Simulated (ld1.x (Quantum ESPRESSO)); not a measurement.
## Scattering properties, PAW potential for tantalum

tantalum, PAW, made with ld1.x (Quantum ESPRESSO) 7.5 (PW91, scalar-relativistic). Core [Kr] 4d10 4f14, reference 5s2 5p6 5d3 6s2 6p0. Waves: 5s (bound): rcut 1.40, rcutus 1.80 bohr; 6s (bound): rcut 1.40, rcutus 1.80 bohr; 5p (bound): rcut 1.95, rcutus 2.10 bohr; 6p (bound, empty): rcut 1.95, rcutus 2.10 bohr; 5d (bound): rcut 2.95, rcutus 3.15 bohr; 5d channel at 0.75 Ry: rcut 2.95, rcutus 3.15 bohr; 5f channel at 0.05 Ry: rcut 1.90, rcutus 2.65 bohr; 5f channel at 2.4 Ry: rcut 1.90, rcutus 2.65 bohr. Local part: all-electron potential smoothed inside 2.45 bohr (lloc = -2). Core correction: Bessel-smoothed model core, default radius (core density twice the valence density). Augmentation charge: BESSEL, radius 1.30 bohr.

The phase is arctan(r·u′/u) with u = r·R(r), unwrapped; energies in Ry, scanned from -7 to 5 Ry. A pole is an energy at which the radial function vanishes at the test radius. The pseudo phase is shifted by a multiple of π to meet the all-electron one at the reference energy, and phase errors are pseudo minus all-electron; the curves can meet again beyond the range given. Levels narrower than the energy grid can be missing from the lists of poles.

Problem. For each channel, where are the poles, and over which energies does the pseudopotential scatter like the atom?

Solution.

```json
{"channel": "s", "radius (bohr)": "3.42", "reference energy (Ry)": "-0.40", "poles, all-electron": "0.52", "poles, pseudo": "0.52", "unbroken range about the reference energy with phases within 0.05 rad": "the whole range", "phase error 1 Ry above the reference energy (rad)": "+0.000"}
{"channel": "p", "radius (bohr)": "3.42", "reference energy (Ry)": "-0.11", "poles, all-electron": "-2.88, 1.54", "poles, pseudo": "-2.88, 1.54", "unbroken range about the reference energy with phases within 0.05 rad": "below 3.8", "phase error 1 Ry above the reference energy (rad)": "-0.000"}
{"channel": "d", "radius (bohr)": "3.42", "reference energy (Ry)": "-0.27", "poles, all-electron": "-0.04, 3.43", "poles, pseudo": "-0.04, 3.28", "unbroken range about the reference energy with phases within 0.05 rad": "below 4.6", "phase error 1 Ry above the reference energy (rad)": "+0.000"}
{"channel": "f", "radius (bohr)": "3.42", "reference energy (Ry)": "0.05", "poles, all-electron": "-1.81, 2.38", "poles, pseudo": "2.38", "unbroken range about the reference energy with phases within 0.05 rad": "-1.8 to 3.8", "phase error 1 Ry above the reference energy (rad)": "-0.002"}
```

Phases in the p channel:

| E (Ry) | all-electron | pseudo |
| --- | --- | --- |
| -7.00 | 1.456 | 1.456 |
| -6.74 | 1.454 | 1.454 |
| -6.48 | 1.451 | 1.451 |
| -6.22 | 1.449 | 1.449 |
| -5.96 | 1.446 | 1.446 |
| -5.70 | 1.443 | 1.443 |
| -5.44 | 1.439 | 1.439 |
| -5.18 | 1.436 | 1.436 |
| -4.92 | 1.432 | 1.432 |
| -4.66 | 1.427 | 1.427 |
| -4.40 | 1.422 | 1.422 |
| -4.14 | 1.417 | 1.417 |
| -3.88 | 1.410 | 1.410 |
| -3.62 | 1.403 | 1.403 |
| -3.36 | 1.393 | 1.393 |
| -3.10 | 1.373 | 1.373 |
| -2.84 | -1.703 | -1.703 |
| -2.58 | -1.757 | -1.757 |
| -2.32 | -1.775 | -1.775 |
| -2.06 | -1.792 | -1.792 |
| -1.80 | -1.813 | -1.813 |
| -1.54 | -1.838 | -1.838 |
| -1.28 | -1.872 | -1.872 |
| -1.02 | -1.920 | -1.920 |
| -0.76 | -1.995 | -1.995 |
| -0.50 | -2.128 | -2.128 |
| -0.24 | -2.415 | -2.415 |
| 0.02 | -3.132 | -3.132 |
| 0.28 | -3.987 | -3.987 |
| 0.54 | -4.360 | -4.360 |
| 0.80 | -4.524 | -4.524 |
| 1.06 | -4.614 | -4.614 |
| 1.32 | -4.674 | -4.674 |
| 1.58 | -4.719 | -4.719 |
| 1.84 | -4.756 | -4.757 |
| 2.10 | -4.792 | -4.792 |
| 2.36 | -4.828 | -4.829 |
| 2.62 | -4.869 | -4.871 |
| 2.88 | -4.922 | -4.924 |
| 3.14 | -4.999 | -5.003 |
| 3.40 | -5.130 | -5.140 |
| 3.66 | -5.415 | -5.444 |
| 3.92 | -6.163 | -6.245 |
| 4.18 | -7.057 | -7.107 |
| 4.44 | -7.420 | -7.443 |
| 4.70 | -7.574 | -7.587 |
| 4.96 | -7.657 | -7.666 |

Cost: the run behind this took 5.4 s of wall time on one thread (processor not recorded).
